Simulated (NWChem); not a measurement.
|  | SMILES | formula | geometry optimised at |
|---|---|---|---|
| A | [Sn]([F])[SH] | SnHSF, singlet | PBE0/def2-SVP |
| B | [SH][Sn][Cl] | SnHSCl, singlet | PBE0/def2-SVP |
| C | [SH][Sn][I] | SnHSI, singlet | PBE0/def2-SVP |
| D | [F][Zr]([F])([F])[Br] | ZrBrF3 | PBE0/def2-SVP |

Q: Rank by lowest singlet excitation energy, lowest first, as NWChem gives it at PBE/def2-SVPD, TDA; def2 core potentials past Kr. Flexible species stand in one conformer each, which need not be the lowest.

A: C (2.72 eV), B (3.36 eV), A (3.65 eV), D (5.15 eV)
